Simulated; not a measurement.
Species: H3B2, SMILES `[BH-]B` (charge -1, multiplicity 3).

Task: Give a relaxed geometry from PBE0-D3(BJ)/def2-TZVPD.

Result: This is not unique; one that fits is the end point of this relaxation (other conformers can exist; outside a Z-matrix the atoms follow the SMILES, hydrogens last).
Bond lengths (Å): B1–B2 1.623, B1–H3 1.213, B2–H4 1.229, B2–H5 1.220. Bond angles (°): B2–B1–H3 136.9, B1–B2–H4 122.8, B1–B2–H5 124.5, H4–B2–H5 112.7.
